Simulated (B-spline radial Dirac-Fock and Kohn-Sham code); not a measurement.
What relativity does to the binding energies of Fm⁴⁷⁺

System: Fm⁴⁷⁺, configuration [Kr] 4d10 4f7.

Both columns are ΔSCF binding energies of the configuration average from an atomic code on a B-spline grid: non-relativistic Hartree-Fock with a point nucleus, and Dirac-Fock with a finite nucleus and the Coulomb interaction alone, averaged over the two j levels with weights 2j+1.

| shell | Hartree-Fock (eV) | Dirac-Fock (eV) | shift (eV) | shift (%) |
| --- | --- | --- | --- | --- |
| 1s | 122167.8 | 145020.1 | +22852.31 | +18.71 |
| 2s | 23383.0 | 29821.9 | +6438.94 | +27.54 |
| 2p | 22723.2 | 24985.6 | +2262.43 | +9.96 |
| 3s | 7573.8 | 9295.1 | +1721.37 | +22.73 |
| 3p | 7250.4 | 7935.6 | +685.19 | +9.45 |
| 3d | 6656.5 | 6656.7 | +0.15 | 0.00 |
| 4s | 3303.8 | 3853.6 | +549.78 | +16.64 |
| 4p | 3148.1 | 3376.0 | +227.83 | +7.24 |
| 4d | 2861.9 | 2880.6 | +18.65 | +0.65 |
| 4f | 2496.5 | 2465.3 | -31.29 | -1.25 |

Relativity binds 1s, 2s, 2p, 3s, 3p, 3d, 4s, 4p, 4d more strongly, among those listed most of all 2s in relative terms, and 4f more weakly, because the contracted s and p shells screen the nucleus better.

Values without a named source are computed, but for edge energies of neutral atoms, which are taken from tables.
